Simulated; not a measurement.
Reactions of C3H9BO (`BCC(C)O`).

Calculated with an electronic-structure code (gas phase, PBE0-D4/def2-TZVP geometries, no zero-point term in ΔE). CCSD(T)/CBS is the MP2 limit (def2-TZVPP, def2-QZVPP) plus CCSD(T) − MP2 in def2-TZVPP, frozen cores. This one scheme is used for every species. Each species was taken in one conformer, which may not be the lowest.

(1) Order these by ΔE at CCSD(T)/CBS, lowest first. (Best estimate.)
A. `BCC(C)O` → `CBOCC`
B. `BCC(C)O` + BH₃ → `BCC(B)C` + H₂O
C. `BCC(C)O` + H₂ → `BCCO` + CH₄
D. `BCC(C)O` + NH₃ → `BCC(C)N` + H₂O

Largest T1 diagnostic: 0.012, for `CBOCC`.

Results:

(1) A (-185.2 kJ/mol), B (-91.3 kJ/mol), C (-49.4 kJ/mol), D (-5.9 kJ/mol).

Wall-clock times of runs on species here: CCSD(T)/def2-TZVPP single point (10 runs), 0.1 s to 17 min each. They ran on 2 to 4 threads of various AMD EPYC, Arm Neoverse and Intel Xeon processors (where recorded). Some shared hosts; development build.
